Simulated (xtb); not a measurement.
xtb input (GFN2-xTB):

```bash
xtb mol.xyz --gfn 2 --sp --chrg -1 --uhf 0
```
mol.xyz:
```
4

Si    -1.13071627    -0.21437975    -0.19786288
Cl     1.10415170     0.11806772     0.10161408
H     -1.48225327     1.28364396    -0.26245164
H     -1.45829783    -0.28947871     1.30509270
```

Output:

```
           -------------------------------------------------
          |                Calculation Setup                |
           -------------------------------------------------

           -------------------------------------------------
          |                 G F N 2 - x T B                 |
           -------------------------------------------------

        Reference                      10.1021/acs.jctc.8b01176
      * Hamiltonian:
        H0-scaling (s, p, d)           1.850000    2.230000    2.230000
        zeta-weighting                 0.500000
      * Dispersion:
        s8                             2.700000
        a1                             0.520000
        a2                             5.000000
        s9                             5.000000
      * Repulsion:
        kExp                           1.500000    1.000000
        rExp                           1.000000
      * Coulomb:
        alpha                          2.000000
        third order                    shell-resolved
        anisotropic                    true
        a3                             3.000000
        a5                             4.000000
        cn-shift                       1.200000
        cn-exp                         4.000000
        max-rad                        5.000000

          ...................................................
          :                      SETUP                      :
          :.................................................:
          :  # basis functions                  22          :
          :  # atomic orbitals                  20          :
          :  # shells                            8          :
          :  # electrons                        14          :
          :  max. iterations                   250          :
          :  Hamiltonian                  GFN2-xTB          :
          :  restarted?                      false          :
          :  GBSA solvation                  false          :
          :  PC potential                    false          :
          :  electronic temp.          300.0000000     K    :
          :  accuracy                    1.0000000          :
          :  -> integral cutoff          0.2500000E+02      :
          :  -> integral neglect         0.1000000E-07      :
          :  -> SCF convergence          0.1000000E-05 Eh   :
          :  -> wf. convergence          0.1000000E-03 e    :
          :  Broyden damping             0.4000000          :
          :  net charge                         -1          :
          :  unpaired electrons                  0          :
          ...................................................

 iter      E             dE          RMSdq      gap      omega  full diag
   1     -7.4667028 -0.746670E+01  0.163E+01    2.88       0.0  T
   2     -7.4895949 -0.228921E-01  0.945E+00    3.09       1.0  T
   3     -7.4905277 -0.932771E-03  0.250E+00    3.33       1.0  T
   4     -7.4909994 -0.471745E-03  0.646E-01    3.46       1.0  T
   5     -7.4910133 -0.138121E-04  0.163E-01    3.46       1.0  T
   6     -7.4910243 -0.110229E-04  0.677E-02    3.46       1.0  T
   7     -7.4910250 -0.748975E-06  0.175E-02    3.45       2.9  T
   8     -7.4910251 -0.689467E-07  0.863E-03    3.46       5.8  T
   9     -7.4910251 -0.479048E-07  0.391E-03    3.46      12.8  T
  10     -7.4910252 -0.324613E-07  0.237E-03    3.46      21.1  T
  11     -7.4910252 -0.238345E-08  0.123E-03    3.46      40.5  T
  12     -7.4910252 -0.475754E-09  0.273E-04    3.46     183.5  T
  13     -7.4910252 -0.325979E-10  0.103E-04    3.46     485.2  T

   *** convergence criteria satisfied after 13 iterations ***

         #    Occupation            Energy/Eh            Energy/eV
      -------------------------------------------------------------
         1        2.0000           -0.8314068             -22.6237
         2        2.0000           -0.4071478             -11.0791
         3        2.0000           -0.2176665              -5.9230
         4        2.0000           -0.2139708              -5.8224
         5        2.0000           -0.2078559              -5.6560
         6        2.0000           -0.1933412              -5.2611
         7        2.0000           -0.1048354              -2.8527 (HOMO)
         8                          0.0221503               0.6027 (LUMO)
         9                          0.0302539               0.8233
        10                          0.1474794               4.0131
        11                          0.1867631               5.0821
        12                          0.2035666               5.5393
       ...                                ...                  ...
        20                          0.7833570              21.3162
      -------------------------------------------------------------
                  HL-Gap            0.1269857 Eh            3.4555 eV
             Fermi-level           -0.0413426 Eh           -1.1250 eV

 SCC (total)                   0 d,  0 h,  0 min,  0.003 sec
 SCC setup                      ...        0 min,  0.000 sec (  4.187%)
 Dispersion                     ...        0 min,  0.000 sec (  1.168%)
 classical contributions        ...        0 min,  0.000 sec (  0.754%)
 integral evaluation            ...        0 min,  0.000 sec ( 13.558%)
 iterations                     ...        0 min,  0.002 sec ( 61.463%)
 molecular gradient             ...        0 min,  0.001 sec ( 16.036%)
 printout                       ...        0 min,  0.000 sec (  2.577%)

         :::::::::::::::::::::::::::::::::::::::::::::::::::::
         ::                     SUMMARY                     ::
         :::::::::::::::::::::::::::::::::::::::::::::::::::::
         :: total energy              -7.480509559785 Eh    ::
         :: gradient norm              0.022284280271 Eh/a0 ::
         :: HOMO-LUMO gap              3.455456802470 eV    ::
         ::.................................................::
         :: SCC energy                -7.491025117928 Eh    ::
         :: -> isotropic ES            0.135541825541 Eh    ::
         :: -> anisotropic ES         -0.013001683051 Eh    ::
         :: -> anisotropic XC         -0.008936612852 Eh    ::
         :: -> dispersion             -0.003098580075 Eh    ::
         :: repulsion energy           0.010515558144 Eh    ::
         :: add. restraining           0.000000000000 Eh    ::
         :: total charge              -1.000000000000 e     ::
         :::::::::::::::::::::::::::::::::::::::::::::::::::::

           -------------------------------------------------
          |                Property Printout                |
           -------------------------------------------------

    * Orbital Energies and Occupations

         #    Occupation            Energy/Eh            Energy/eV
      -------------------------------------------------------------
         1        2.0000           -0.8314068             -22.6237
         2        2.0000           -0.4071478             -11.0791
         3        2.0000           -0.2176665              -5.9230
         4        2.0000           -0.2139708              -5.8224
         5        2.0000           -0.2078559              -5.6560
         6        2.0000           -0.1933412              -5.2611
         7        2.0000           -0.1048354              -2.8527 (HOMO)
         8                          0.0221503               0.6027 (LUMO)
         9                          0.0302539               0.8233
        10                          0.1474794               4.0131
        11                          0.1867631               5.0821
        12                          0.2035666               5.5393
        13                          0.2398010               6.5253
Note: The following floating-point exceptions are signalling: IEEE_UNDERFLOW_FLAG IEEE_DENORMAL
normal termination of xtb
        14                          0.2780007               7.5648
        15                          0.2780062               7.5649
        16                          0.2832654               7.7080
        17                          0.2837500               7.7212
        18                          0.3870238              10.5315
       ...                                ...                  ...
        20                          0.7833570              21.3162
      -------------------------------------------------------------
                  HL-Gap            0.1269857 Eh            3.4555 eV
             Fermi-level           -0.0413426 Eh           -1.1250 eV

     #   Z          covCN         q      C6AA      α(0)
     1  14 Si       2.541     0.209   188.934    30.142
     2  17 Cl       0.769    -0.714   123.644    17.009
     3   1 H        0.886    -0.247    15.238     6.110
     4   1 H        0.886    -0.247    15.238     6.110

 Mol. C6AA /au·bohr⁶  :       1042.964844
 Mol. C8AA /au·bohr⁸  :      45211.669786
 Mol. α(0) /au        :         59.371630

Wiberg/Mayer (AO) data.
largest (>0.10) Wiberg bond orders for each atom

 ---------------------------------------------------------------------------
     #   Z sym  total        # sym  WBO       # sym  WBO       # sym  WBO
 ---------------------------------------------------------------------------
     1  14 Si   2.284 --     3 H    0.896     4 H    0.896     2 Cl   0.492
     2  17 Cl   0.523 --     1 Si   0.492
     3   1 H    0.939 --     1 Si   0.896
     4   1 H    0.939 --     1 Si   0.896
 ---------------------------------------------------------------------------

Topologies differ in total number of bonds
Writing topology from bond orders to xtbtopo.mol

molecular dipole:
                 x           y           z       tot (Debye)
 q only:       -0.560      -0.709      -0.703
   full:       -0.184       0.017       0.020       0.473
molecular quadrupole (traceless):
                xx          xy          yy          xz          yz          zz
 q only:       -4.428       1.735       2.238       1.828       0.949       2.190
  q+dip:       -7.320      -1.003       3.645      -0.845       0.383       3.676
   full:       -4.681      -0.927       2.332      -0.804      -1.268       2.349

           -------------------------------------------------
          | TOTAL ENERGY               -7.480509559785 Eh   |
          | GRADIENT NORM               0.022284280271 Eh/α |
          | HOMO-LUMO GAP               3.455456802470 eV   |
           -------------------------------------------------

------------------------------------------------------------------------
------------------------------------------------------------------------
 total:
 SCF:
```
